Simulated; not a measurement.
V II, 22 electrons, occupied as [Ne] 3s2 3p5 3d5 (not the ground configuration). Method: scalar-relativistic Kohn-Sham, LDA (Slater exchange, Perdew-Zunger correlation), spin-unpolarised, spherical densities, point nucleus; computed with a radial shooting solver on a logarithmic mesh with Libxc functionals.

Local quantities along the radius. ELF = 1/(1 + alpha^2) is the electron localisation function; alpha = (tau - tau_W)/tau_unif compares the Pauli kinetic energy density with that of the uniform gas; s = |grad rho|/(2 (3 pi^2)^(1/3) rho^(4/3)) is the reduced gradient. tau is taken from the large components.

r (bohr)	ELF	alpha	s
0.002183	1.000	0.01454	0.4753
0.002797	1.000	0.01474	0.4576
0.003613	1.000	0.01520	0.4455
0.00463	1.000	0.01597	0.4389
0.005934	1.000	0.01715	0.4370
0.007665	1.000	0.01898	0.4400
0.009822	1.000	0.02164	0.4479
0.01259	0.999	0.02570	0.4615
0.01613	0.999	0.03213	0.4820
0.02083	0.998	0.04330	0.5125
0.0267	0.996	0.06283	0.5536
0.03421	0.990	0.1009	0.6092
0.0442	0.966	0.1863	0.6834
0.05664	0.874	0.3805	0.7623
0.07258	0.599	0.8184	0.8015
0.09375	0.309	1.496	0.6859
0.1201	0.293	1.555	0.4274
0.154	0.525	0.9512	0.2959
0.1973	0.766	0.5534	0.3560
0.2548	0.838	0.4400	0.5217
0.3266	0.727	0.6122	0.7467
0.4185	0.285	1.583	0.8740
0.5406	0.163	2.263	0.4372
0.6927	0.521	0.9596	0.2484
0.8877	0.749	0.5782	0.4157
1.147	0.707	0.6434	0.6553
1.469	0.486	1.027	0.9308
1.883	0.213	1.920	1.238
2.413	0.082	3.354	1.584
3.117	0.033	5.431	2.214
3.994	0.010	9.718	3.603
5.119	0.002	22.85	6.963

On this mesh the ELF has minima near r = 0.11, 0.48 bohr, which separate the shells, and maxima near 0.25 (0.84), 1.0 (0.75).

Self-consistent cycle (total energy in hartree, residual of the potential): 1: -944.612307, 2e+00; 2: -945.223215, 1e+00; 3: -945.374636, 3e-01; 4: -945.364159, 3e-01; 5: -945.382933, 1e-01; 6: -945.386472, 2e-02; 7: -945.386544, 3e-03; 8: -945.386547, 8e-04; 9: -945.386547, 1e-05; 10: -945.386547, 8e-06; 11: -945.386547, 1e-07; 12: -945.386547, 1e-07; 13: -945.386547, 2e-08; 14: -945.386547, 7e-09; 15: -945.386547, 1e-10.

The calculation behind this took 0.08 s (wall time) on one thread of Arm Neoverse V2. The host was shared, so the time is rough.
